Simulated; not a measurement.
All-electron atom: Po LXXVII in [He] 2s2 2p4 (the NIST ground configuration).

Method: non-relativistic Kohn-Sham, TPSS, spin-polarised, spherical densities, point nucleus; open shells are filled with parallel spins first (spin-orbit coupling, left out, can overturn this in heavy ions); meta-GGA in the generalised Kohn-Sham scheme; relativity is left out, which matters for an element this heavy; computed with a radial shooting solver on a logarithmic mesh with Libxc functionals.

Energy parts (eV):
part                      energy
total                 -323274.01
kinetic                323265.55
electron-nucleus      -659059.93
Hartree                 15684.11
exchange-correlation    -3163.74

Orbitals (lengths in bohr, moments of r in powers of bohr; r(max) is where P^2 peaks; r(90%) holds 90 % of the orbital's charge):
orbital,occ.,eigenvalue (eV),<1/r>,r(max),<r^4>,r(90%)
1s up,1,-91107.76,83.53,0.01195,4.693e-07,0.0319
1s down,1,-91070.29,83.56,0.01195,4.685e-07,0.0319
2s up,1,-21314.28,20.25,0.06391,0.00006650,0.112
2s down,1,-21256.32,20.21,0.06397,0.00006687,0.113
2p up,3,-20979.48,20.20,0.04938,0.00004062,0.0996
2p down,1,-20907.75,20.18,0.04944,0.00004092,0.0998

The highest occupied level is 2p down at -20908 eV. Summed over all electrons, <r^2> = 0.03218 bohr^2, which gives a Langevin (diamagnetic) susceptibility term of -0.0255 x 10^-6 cm^3/mol. For comparison, the ionisation energy in NIST's Atomic Spectra Database is 21470 eV (theoretical). In exact Kohn-Sham theory the highest level is minus the ionisation energy; the functional's error, spin-orbit coupling or QED terms that a run lacks, the filling of open shells and the uncertainty of a tabulated value can all part the two. The density falls to 0.001 e/bohr^3 at r = 0.29 bohr. The spin density at the nucleus is 26.10 e/bohr^3 (1s -70.71, 2s 96.82). Virial ratio -V/T = 2.00003. Spin moment in Bohr magnetons: 2.

Time and hardware: the calculation behind this took 0.04 s of wall time on one thread (processor not recorded).
